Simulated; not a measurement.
Values are calculated unless marked as measured or tabulated.
At3+, configuration [Xe] 4f13 5d10 6s2 6p3 (not the ground configuration).

Code: a radial shooting solver on a logarithmic mesh with Libxc functionals. Model: scalar-relativistic Kohn-Sham, SCAN, spin-polarised, spherical densities, finite nucleus; open shells are filled with parallel spins first (spin-orbit coupling, left out, can overturn this in heavy ions); meta-GGA in the generalised Kohn-Sham scheme; Fermi nuclear charge, rms radius 5.5391 fm.

Energy parts (hartree):
part                       energy
total                 -22853.9383
kinetic                26095.1929
electron-nucleus      -57104.6279
Hartree                 8565.8473
exchange-correlation    -410.3506

Orbitals (lengths in bohr, moments of r in powers of bohr; r(90%) holds 90 % of the orbital's charge):
| orbital | occ. | eigenvalue (hartree) | <r^2> | <r^4> | r(90%) |
|---|---|---|---|---|---|
| 1s up | 1 | -3528.763 | 0.0003253 | 2.957e-07 | 0.0281 |
| 1s down | 1 | -3528.760 | 0.0003253 | 2.957e-07 | 0.0281 |
| 2s up | 1 | -642.6280 | 0.004907 | 0.00004196 | 0.100 |
| 2s down | 1 | -642.6236 | 0.004907 | 0.00004196 | 0.100 |
| 2p up | 3 | -546.8725 | 0.004237 | 0.00003573 | 0.0961 |
| 2p down | 3 | -546.8675 | 0.004237 | 0.00003573 | 0.0961 |
| 3s up | 1 | -158.9828 | 0.03146 | 0.001492 | 0.243 |
| 3s down | 1 | -158.9448 | 0.03145 | 0.001491 | 0.243 |
| 3p up | 3 | -131.6795 | 0.03292 | 0.001698 | 0.252 |
| 3p down | 3 | -131.6374 | 0.03291 | 0.001696 | 0.252 |
| 3d up | 5 | -104.9943 | 0.02735 | 0.001309 | 0.237 |
| 3d down | 5 | -104.9579 | 0.02734 | 0.001307 | 0.237 |
| 4s up | 1 | -39.23457 | 0.1479 | 0.03134 | 0.518 |
| 4s down | 1 | -39.15969 | 0.1480 | 0.03138 | 0.518 |
| 4p up | 3 | -30.21866 | 0.1696 | 0.04217 | 0.559 |
| 4p down | 3 | -30.14793 | 0.1698 | 0.04224 | 0.559 |
| 4d up | 5 | -20.14411 | 0.1878 | 0.05490 | 0.599 |
| 4d down | 5 | -20.07391 | 0.1881 | 0.05506 | 0.599 |
| 4f up | 7 | -9.19673 | 0.2003 | 0.07459 | 0.645 |
| 4f down | 6 | -9.12109 | 0.2010 | 0.07523 | 0.646 |
| 5s up | 1 | -8.52747 | 0.6792 | 0.6538 | 1.10 |
| 5s down | 1 | -8.50966 | 0.6829 | 0.6600 | 1.11 |
| 5p up | 3 | -5.87422 | 0.8676 | 1.096 | 1.26 |
| 5p down | 3 | -5.86505 | 0.8690 | 1.094 | 1.26 |
| 5d up | 5 | -2.87540 | 1.334 | 2.821 | 1.59 |
| 5d down | 5 | -2.85454 | 1.311 | 2.687 | 1.58 |
| 6s up | 1 | -1.91988 | 3.665 | 19.15 | 2.58 |
| 6s down | 1 | -1.80476 | 3.541 | 17.88 | 2.53 |
| 6p up | 3 | -1.32607 | 5.186 | 38.52 | 3.07 |

The highest occupied level is 6p up at -36.084 eV. The spin density at the nucleus is -21.91 e/bohr^3 (1s -1.13, 2s -2.14, 3s -18.98, 4s 15.09, 5s 24.71, 6s -39.46). The electron density at the nucleus is 3.806e+06 e/bohr^3 (large components only). The density falls to 0.001 e/bohr^3 at r = 3.76 bohr. Summed over all electrons, <r^2> = 48.93 bohr^2, which gives a Langevin (diamagnetic) susceptibility term of -38.8 x 10^-6 cm^3/mol. Spin moment in Bohr magnetons: 4.

Empty levels of this run are not shown, since the potential may be unsettled where no density lies.

Run time: the calculation behind this took 0.46 s on one thread (processor not recorded).
